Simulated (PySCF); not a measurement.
## A small calculation by hand: oscillator strength and radiative lifetime

In(F)2(Cl)(HOMe) (CH4ClF2InO), SMILES CO.[F][In]([F])[Cl] (of its parts, which are bonded in the computed structure), neutral, multiplicity 1.

The structure is a stationary point at PBE0-D3(BJ)/def2-SVP. The structure was generated by enumeration; whether it is a known compound was not checked. The def2 effective core potentials stand for the cores of In; spin–orbit coupling is left out.

TDDFT-PBE/def2-SVPD (PySCF) puts the first singlet state with f over 0.02 at 5.36 eV (vertical), with the transition dipole (-0.346, -0.014, 0.296) in atomic units.

Find the oscillator strength, the wavelength and the radiative lifetime that this transition would have in vacuum if emission retraced absorption.


|μ|² = 0.2075 au, so |μ| = 1.16 D. ΔE = 5.36/27.211 = 0.1970 hartree. f = (2/3) ΔE |μ|² = 0.027 (the program prints 0.027).
λ = 1239.84/5.36 = 231 nm; ν = 43231 cm⁻¹.
Einstein's coefficient A = 0.6670 ν² f s⁻¹ (ν in cm⁻¹) = 3.4e7 s⁻¹, so τ = 1/A = 29 ns. This state is S4; the lower singlets have f = 0.015, 0.012, 0.013. The figure is the radiative limit of this one transition; relaxation, internal conversion, crossing to triplets and a medium change what is measured.
